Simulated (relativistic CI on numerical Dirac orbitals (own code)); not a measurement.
## Line list: Electric-dipole lines, Th15+

Method of calculation: Dirac-Coulomb-Breit CI, orbitals from a KLI potential per configuration, model QED, unscaled Slater integrals (own radial code, finite nucleus).

Configurations in the expansion (outside the closed core [Kr] 4d10): 4f14.5s2.5p6.5d7, 4f14.5s2.5p6.5d6.5f, 4f14.5s2.5p5.5d8, 4f14.5s2.5p6.5d6.6s, 4f14.5s2.5p6.5d6.6p, 4f14.5s2.5p6.5d6.5g, 4f14.5s.5p6.5d8, 4f14.5s2.5p5.5d7.5f, 4f14.5s2.5p6.5d5.5f.6s, 4f14.5s2.5p6.5d5.6s.6p, 4f14.5s2.5p6.5d6.6d, 4f14.5s2.5p5.5d7.5g, 4f14.5s2.5p6.5d6.7s, 4f14.5s.5p6.5d7.5f, 4f14.5s2.5p5.5d7.6s, 4f14.5s2.5p6.5d6.6f, 4f14.5s2.5p6.5d6.7p, 4f14.5s2.5p6.5d6.8s, 4f14.5s2.5p6.5d6.7f, 4f13.5s2.5p6.5d8, 4f14.5s2.5p6.5d5.6s2, 4f14.5s2.5p6.5d4.5f.6s2, 4f14.5s2.5p6.5d4.6s2.6p, 4f14.5s2.5p6.5d4.5g.6s2, 4f14.5p6.5d9, 4f14.5p5.5d10, 4f14.5p6.5d8.6s, 4f14.5p5.5d9.6s. Double excitations out of closed p, d and f shells are left out; levels of such configurations are missing from the list, as are those of other unlisted configurations, and high levels can miss mixing partners. These lack a partner that the ground configuration has and come out too high: 4f14.5s2.5p5.5d7.5f, 4f14.5s2.5p5.5d7.5g, 4f13.5s2.5p6.5d8.

| λ vac (nm) | Lower | Upper | A (s⁻¹) | gf | Branching (%) |
| --- | --- | --- | --- | --- | --- |
| 10.521 | 4f14.5s2.5p6.5d7 4F_9/2 [1] | 4f14.5s2.5p6.5d6.6p 2F°_7/2 [275] | 5.98e+10 | 7.93e-01 | 75.2 |
| 10.528 | 4f14.5s2.5p6.5d7 4F_9/2 [1] | 4f14.5s2.5p6.5d6.6p 4D°_7/2 [274] | 5.00e+10 | 6.65e-01 | 51.8 |
| 10.603 | 4f14.5s2.5p6.5d7 2P_3/2 [2] | 4f14.5s2.5p6.5d6.6p 2P°_3/2 [315] | 5.55e+10 | 3.74e-01 | 35.3 |
| 10.604 | 4f14.5s2.5p6.5d7 4F_7/2 [4] | 4f14.5s2.5p6.5d6.6p 4D°_5/2 [385] | 4.04e+10 | 4.09e-01 | 57.2 |
| 10.615 | 4f14.5s2.5p6.5d7 4F_7/2 [4] | 4f14.5s2.5p6.5d6.6p 4D°_5/2 [379] | 5.34e+10 | 5.41e-01 | 52.0 |
| 10.625 | 4f14.5s2.5p6.5d7 4F_9/2 [1] | 4f14.5s2.5p6.5d6.6p 6D°_9/2 [249] | 6.06e+10 | 1.03e+00 | 72.7 |
| 10.675 | 4f14.5s2.5p6.5d7 2P_3/2 [2] | 4f14.5s2.5p6.5d6.6p 2P°_1/2 [293] | 1.25e+11 | 4.26e-01 | 85.5 |
| 10.718 | 4f14.5s2.5p6.5d7 2D_5/2 [3] | 4f14.5s2.5p6.5d6.6p 2D°_5/2 [317] | 4.38e+10 | 4.53e-01 | 51.0 |
| 10.728 | 4f14.5s2.5p6.5d7 2D_5/2 [3] | 4f14.5s2.5p6.5d6.6p 2P°_3/2 [315] | 7.66e+10 | 5.28e-01 | 48.7 |
| 10.772 | 4f14.5s2.5p6.5d7 2P_3/2 [2] | 4f14.5s2.5p6.5d6.6p 4P°_5/2 [272] | 4.13e+10 | 4.31e-01 | 53.9 |
| 10.781 | 4f14.5s2.5p6.5d7 4P_5/2 [7] | 4f14.5s2.5p6.5d6.6p 4D°_7/2 [390] | 5.47e+10 | 7.63e-01 | 60.2 |
| 10.900 | 4f14.5s2.5p6.5d7 2D_5/2 [3] | 4f14.5s2.5p6.5d6.6p 4D°_7/2 [274] | 2.75e+10 | 3.92e-01 | 28.5 |
| 11.158 | 4f14.5s2.5p6.5d7 4F_7/2 [4] | 4f14.5s2.5p6.5d6.6p 4G°_9/2 [281] | 2.96e+10 | 5.53e-01 | 57.8 |
| 11.164 | 4f14.5s2.5p6.5d7 2D_5/2 [3] | 4f14.5s2.5p6.5d6.5f 4G°_7/2 [226] | 3.11e+10 | 4.65e-01 | 81.4 |
| 11.166 | 4f14.5s2.5p6.5d7 4F_9/2 [1] | 4f14.5s2.5p6.5d6.5f 4H°_11/2 [165] | 1.94e+10 | 4.35e-01 | 91.0 |
| 11.209 | 4f14.5s2.5p6.5d7 2G_9/2 [5] | 4f14.5s2.5p6.5d6.6p 2H°_11/2 [306] | 2.89e+10 | 6.52e-01 | 57.7 |
| 11.213 | 4f14.5s2.5p6.5d7 4F_9/2 [1] | 4f14.5s2.5p6.5d6.6p 4G°_11/2 [159] | 2.99e+10 | 6.77e-01 | 89.0 |
| 11.262 | 4f14.5s2.5p6.5d7 4F_9/2 [1] | 4f14.5s2.5p5.5d8 2H°_11/2 [154] | 1.71e+10 | 3.90e-01 | 90.9 |
| 11.272 | 4f14.5s2.5p6.5d7 4F_9/2 [1] | 4f14.5s2.5p6.5d6.6p 4F°_9/2 [152] | 4.50e+10 | 8.56e-01 | 89.5 |
| 11.473 | 4f14.5s2.5p6.5d7 4F_9/2 [1] | 4f14.5s2.5p5.5d8 2G°_7/2 [129] | 1.97e+10 | 3.11e-01 | 76.4 |
| 11.592 | 4f14.5s2.5p6.5d7 4F_9/2 [1] | 4f14.5s2.5p6.5d6.5f 4G°_11/2 [120] | 1.37e+10 | 3.31e-01 | 99.4 |
| 31.879 | 4f14.5s2.5p6.5d6.6s 4P_1/2 [24] | 4f14.5s2.5p6.5d6.6p 2P°_3/2 [355] | 2.13e+10 | 1.30e+00 | 24.5 |
| 31.885 | 4f14.5s2.5p6.5d6.6s 6D_9/2 [20] | 4f14.5s2.5p6.5d6.6p 6F°_11/2 [250] | 2.35e+10 | 4.30e+00 | 79.6 |
| 31.969 | 4f14.5s2.5p6.5d6.6s 6D_9/2 [20] | 4f14.5s2.5p6.5d6.6p 6D°_9/2 [249] | 8.60e+09 | 1.32e+00 | 10.3 |
| 32.091 | 4f14.5s2.5p6.5d6.6s 6D_9/2 [26] | 4f14.5s2.5p6.5d6.6p 6F°_11/2 [383] | 1.62e+10 | 3.00e+00 | 74.2 |
| 32.143 | 4f14.5s2.5p6.5d6.6s 4P_5/2 [22] | 4f14.5s2.5p6.5d6.6p 4D°_7/2 [287] | 1.51e+10 | 1.87e+00 | 34.6 |
| 32.278 | 4f14.5s2.5p6.5d6.6s 6D_7/2 [25] | 4f14.5s2.5p6.5d6.6p 6F°_9/2 [362] | 1.97e+10 | 3.08e+00 | 47.3 |
| 32.661 | 4f14.5s2.5p6.5d6.6s 4D_7/2 [21] | 4f14.5s2.5p6.5d6.6p 4P°_5/2 [272] | 1.12e+10 | 1.08e+00 | 14.6 |
| 32.857 | 4f14.5s2.5p6.5d6.6s 4D_7/2 [29] | 4f14.5s2.5p6.5d6.6p 4D°_7/2 [390] | 1.19e+10 | 1.54e+00 | 13.1 |
| 33.606 | 4f14.5s2.5p6.5d6.6s 4D_7/2 [21] | 4f14.5s2.5p6.5d6.6p 6D°_9/2 [249] | 6.86e+09 | 1.16e+00 | 8.2 |

Terms are leading LS components. Brackets give the number of a level in order of energy, since labels repeat. The list gives strong lines, with weight on those to low levels, without lines whose two gauges differ by over a factor of 2.5, among the lowest 400 of 7763 levels, so that lines to higher ones, which can be the strongest, are missing. Levels whose partners in the same complex of configurations lie outside the list can be far off, and so can their lines. Rates are taken at the computed energies, electric ones in the length gauge.

At this charge energies of transitions that change n are usually good to better than 1 %, and those within a shell (Δn = 0) to a few per cent. Terms inside the open d or f shell come out 10 to 20 % too wide with unscaled integrals. Levels and lines within the n = 5 or 6 shells can be off by up to 10 % or somewhat more, and those that change n by about 2 %, since core polarisation is missing.

LS names give the leading component of a level, which can be under half, so a name can repeat, a term be missing and a line seem to break the LS rules.

Cost: the run behind this took 8.5 s (wall time) on one thread of Intel Xeon Platinum 8488C (Sapphire Rapids). The host was shared with other jobs.
